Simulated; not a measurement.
Results of a calculation; reference values are marked as such.
The thorium ion Th4+, [Rn]. Code: a radial shooting solver on a logarithmic mesh with Libxc functionals. Model: non-relativistic Kohn-Sham, LDA (Slater exchange, Perdew-Wang correlation), spin-polarised, spherical densities, point nucleus. Every spin shell is full or empty, so the densities are truly spherical. Functionals are evaluated on that one density, not self-consistently. Rank these orbital-free kinetic functionals by their error against the exact value of the orbitals, and give that value: Thomas-Fermi, von Weizsacker, TF + vW/9, Perdew 92, Thakkar, Pearson, LKT, Ernzerhof.

Answer. Exact: 24344.5 hartree. From best to worst, with 100 (|E| - |E exact|)/|E exact| (equal figures are ties): Ernzerhof -0.46, Perdew 92 -0.65, TF + vW/9 -0.65, Pearson -0.79, Thakkar -0.80, Thomas-Fermi -4.43, LKT +15.22, von Weizsacker -65.99.

Cost: the calculation behind this needed 0.47 s of wall time on one thread (processor not recorded).
